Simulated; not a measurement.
Geometry (Å), basis cc-pVTZ:
```xyz
4

B      0.04081    -0.05581     0.09113
H     -1.00451     0.19863    -0.59340
H      0.45813    -0.62651     1.02303
H      0.34234     0.70691    -0.88527
```

Output of a run of the program:

```
WARN dft: RAYON_NUM_THREADS=1 ignored (pool sized by the plan → 1); use --threads N
Functional definition: PBE
integrals: 0.02 GiB planned
398 factors; integrals over basis functions are off by at most 1.3e-3 eV
mean field: 0.14 GiB planned
mean field evaluation 1: about -709.3191 eV, gradient 1.4e1 eV
mean field evaluation 2: about -709.3145 eV, gradient 1.4e1 eV
mean field evaluation 4: about -710.7199 eV, gradient 9.9e-1 eV
mean field evaluation 8: about -710.7264 eV, gradient 4.5e-3 eV
mean field evaluation 16: about -710.7264 eV, gradient 2.0e-6 eV
mean field -710.72637027 eV, -26.1187123599 hartree, gradient 2.0e-6 eV, S^2 0.753180; 0 other end points of the search recorded, 0 dependent functions left out
1 core orbitals not correlated
reference -706.97352358 eV, -25.9807977878 hartree; 3, 2 occupied and 68, 69 virtual orbitals, 398 factors
Total energy: -712.49072411 eV, -26.1835511674 hartree
```

Problem. Write an input that produces this run.

Solution. This is not unique; one that fits is 
Input:
```yaml
crystal:
  periodic: [false, false, false]
  atoms:
    - {symbol: B, position_ang: [0.04080847, -0.05580682, 0.09112762]}
    - {symbol: H, position_ang: [-1.00450769, 0.19862766, -0.59340311]}
    - {symbol: H, position_ang: [0.45813034, -0.62650713, 1.02303099]}
    - {symbol: H, position_ang: [0.34233501, 0.70691356, -0.88526598]}
basis:
  gaussian:
    orbitals: cc-pVTZ
hamiltonian:
  xc: pbe
total_charge: 1
magnetization: {spin_polarized: true, initial_magnetization: 1}
correlation: {method: rpa, electrons: outside_noble_gas}
```
